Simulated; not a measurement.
The ruthenium ion Ru+, 43 electrons, occupied as [Kr] 4d5 4f2 (not the ground configuration). All-electron calculation, scalar-relativistic Kohn-Sham, PBE, spin-polarised, spherical densities, finite nucleus; open shells are filled with parallel spins first (spin-orbit coupling, left out, can overturn this in heavy ions); Fermi nuclear charge, rms radius 4.4809 fm. Program: a radial shooting solver on a logarithmic mesh with Libxc functionals.

Normalised radial functions P(r) = r R(r), r in bohr:

| r | 4s up | 4s down | 4p up |
|---|---|---|---|
| 0.002127 | 0.0760 | 0.0769 | 0.0023 |
| 0.002882 | 0.0978 | 0.0989 | 0.0039 |
| 0.003937 | 0.1250 | 0.1264 | 0.0068 |
| 0.005379 | 0.1566 | 0.1583 | 0.0119 |
| 0.007349 | 0.1908 | 0.1928 | 0.0206 |
| 0.01004 | 0.2230 | 0.2254 | 0.0353 |
| 0.01372 | 0.2447 | 0.2474 | 0.0593 |
| 0.01859 | 0.2430 | 0.2456 | 0.0958 |
| 0.02539 | 0.1999 | 0.2021 | 0.1505 |
| 0.03469 | 0.0977 | 0.0987 | 0.2233 |
| 0.0474 | -0.0675 | -0.0683 | 0.3047 |
| 0.06475 | -0.2633 | -0.2662 | 0.3657 |
| 0.08846 | -0.4008 | -0.4051 | 0.3528 |
| 0.1199 | -0.3555 | -0.3592 | 0.2094 |
| 0.1638 | -0.0488 | -0.0490 | -0.0885 |
| 0.2238 | 0.4013 | 0.4060 | -0.4318 |
| 0.3057 | 0.6351 | 0.6416 | -0.5746 |
| 0.4176 | 0.3157 | 0.3169 | -0.2941 |
| 0.5705 | -0.4459 | -0.4545 | 0.3435 |
| 0.7732 | -1.0611 | -1.0703 | 0.9225 |
| 1.056 | -1.0937 | -1.0918 | 1.0698 |
| 1.443 | -0.6547 | -0.6460 | 0.7550 |
| 1.971 | -0.2308 | -0.2274 | 0.3356 |
| 2.693 | -0.0440 | -0.0440 | 0.0882 |
| 3.65 | -0.0041 | -0.0042 | 0.0127 |
| 4.987 | -0.0001 | -0.0001 | 0.0008 |
| 6.813 | 0.0000 | 0.0000 | 0.0000 |
| 9.307 | 0.0000 | 0.0000 | 0.0000 |
| 12.71 | 0.0000 | 0.0000 | 0.0000 |
| 17.37 | 0.0000 | 0.0000 | 0.0000 |

4s up: eigenvalue -102.15 eV, 3 radial nodes at r = 0.0422, 0.170, 0.480 bohr, <r> = 1.01 bohr, 90 % of the charge inside 1.47 bohr. 4s down: eigenvalue -98.304 eV, 3 radial nodes at r = 0.0422, 0.170, 0.480 bohr, <r> = 1.01 bohr, 90 % of the charge inside 1.46 bohr. 4p up: eigenvalue -71.909 eV, 2 radial nodes at r = 0.151, 0.488 bohr, <r> = 1.11 bohr, 90 % of the charge inside 1.64 bohr.

Time and hardware: the calculation behind this needed 0.46 s of wall time on one thread (processor not recorded).
